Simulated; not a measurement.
Consider the substitution at a C–C bond: `CCB(F)CC` + `[F][Sn][SH]` → `C[S][Sn][F]` + `CCB(C)F`.

Calculated with an electronic-structure code (gas phase, PBE0-D4/def2-TZVP geometries, no zero-point term in ΔE). CBS: MP2 limit from def2 TZ/QZ plus the TZ coupled-cluster correction, frozen cores. DFT in def2-TZVPP. B3LYP here is the variant with VWN-RPA as its local correlation; programs differ in this. def2 core potentials past Kr. For Sn outer-core shells are correlated without core-valence functions, which leaves a few kJ/mol of doubt a bond. Each species was taken in one conformer, which may not be the lowest.

```csv
level,ΔE (kJ/mol)
BLYP-D4,-4.3
B3LYP-D4,-1.0
revPBE,-1.6
B3LYP,0.7
r2SCANh,0.8
MP2/def2-SVP,10.9
CCSD/def2-SVP,14.5
SCS-MP2/def2-QZVPP,2.9
```

What does CCSD(T)/CBS give? (An estimate is asked.)

The calculation gave: +2.5 kJ/mol. The listed levels differ from it by -6.8, -3.5, -4.1, -1.8, -1.7, 8.4, 12.0, 0.4 kJ/mol.

What do rigid-rotor, harmonic-oscillator terms from PBE0-D4/def2-TZVP frequencies (298.15 K, 1 bar) make of the CCSD(T)/CBS value? (An estimate is asked.)

The program gave: ΔZPE = +2.7 kJ/mol, ΔH = +6.2 kJ/mol, ΔS = 16 J/(mol·K), ΔG = +1.5 kJ/mol. Modes under 50 cm⁻¹ make the entropy rough.

Largest T1 diagnostic among the species: 0.016.

In def2-TZVPP, CCSD(T) changes the Hartree–Fock value by −4.0 kJ/mol (the triples alone add −2.5 kJ/mol) and MP2 changes it by −6.3 kJ/mol. From PBE to PBE0 (25 % exact exchange), in def2-TZVPP and without D4, ΔE moves by +3.6 kJ/mol. Leaving LDA and LC-ωPBE aside and taking each functional with its dispersion term where it has one, the values, not all of them listed here, spread over 8.7 kJ/mol, from BLYP-D4 to ωB97X-V.

CCSD(T)/CBS has its own doubt, a few kJ/mol and more with outer-core shells, so smaller differences from it don't rank the levels.

Wall times of runs on species here (4 to 16 atoms): BLYP-D4/def2-TZVPP single point (4 runs), 0.45 to 2.7 s each; PBE0-D4/def2-TZVPP single point (4 runs), 0.5 to 3.9 s each; CCSD(T)/def2-SVP single point (4 runs), 0.55 to 7.5 s each; MP2/def2-QZVPP single point (3 runs), 17 to 30 s each; PBE0-D4/def2-TZVP relaxation (4 runs), 4.1 s to 2.6 min each; PBE0-D4/def2-TZVP vibrational analysis (4 runs), 10 s to 3.4 min each. They ran on 2 to 4 threads of various AMD EPYC and Intel Xeon processors (where recorded). Some hosts were shared with other jobs. The program was a development build.
